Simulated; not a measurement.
Results of a calculation; reference values are marked as such.
The fermium ion Fm+ inside a hard spherical wall (all orbitals vanish at R), configuration held at [Rn] 5f12 7s1 and not refilled when levels cross. Code: a radial shooting solver on a logarithmic mesh with Libxc functionals. Model: scalar-relativistic Kohn-Sham, PBE, spin-polarised, spherical densities, point nucleus; open shells are filled with parallel spins first (spin-orbit coupling, left out, can overturn this in heavy ions). Eigenvalues in eV for spin up, with the zero of energy where the potential of the charges vanishes at infinity; a dash marks a level that is unbound or too diffuse for the functional's potential to be trusted. A positive occupied level is held by the wall or, in an anion where self-interaction has pushed it up, behind a barrier. The pressure on the wall is -dE/dV.

R (bohr)  E (hartree)  kinetic (hartree)    e(6s)    e(6p)    e(5f)   e(7s)  e(6d, empty)  e(7p, empty)  pressure (GPa)
free      -34733.4336          42689.809  -67.412  -32.125  -12.323  -9.937        -6.564        -5.404               0
20        -34733.4336          42689.809  -67.412  -32.125  -12.323  -9.937        -6.564        -5.404        < 0.0001
10        -34733.4335          42689.811  -67.402  -32.115  -12.313  -9.928        -6.550        -5.306         0.00470
7         -34733.4259          42689.880  -67.163  -31.887  -12.077  -9.600        -6.230        -4.104           0.459
6         -34733.4072          42690.005  -66.815  -31.561  -11.732  -8.945        -5.719        -2.413            2.09
5         -34733.3426          42690.370  -66.026  -30.843  -10.930  -7.012        -4.442         1.707            10.8
4         -34733.0786          42691.752  -63.894  -28.895   -8.662  -0.676        -0.791        13.019            77.0
3.5       -34732.6536          42693.928  -61.346  -26.419   -5.828   7.535         3.637        25.986             249
3         -34731.5275          42699.455  -56.232  -20.959    0.051  25.054        12.767        51.166             944
2.5       -34728.1410          42714.830  -45.020   -7.528   12.931  65.711        33.650        104.52            4320
1.5       -34663.5942          42959.270   91.242   170.63   128.94  490.82        268.83        598.63          227000

Time and hardware: 11 timed runs behind this took 0.35 to 0.5 s of wall time each (median 0.42 s), on one thread of Intel Xeon Platinum 8488C. The hosts were shared, so the times are rough.
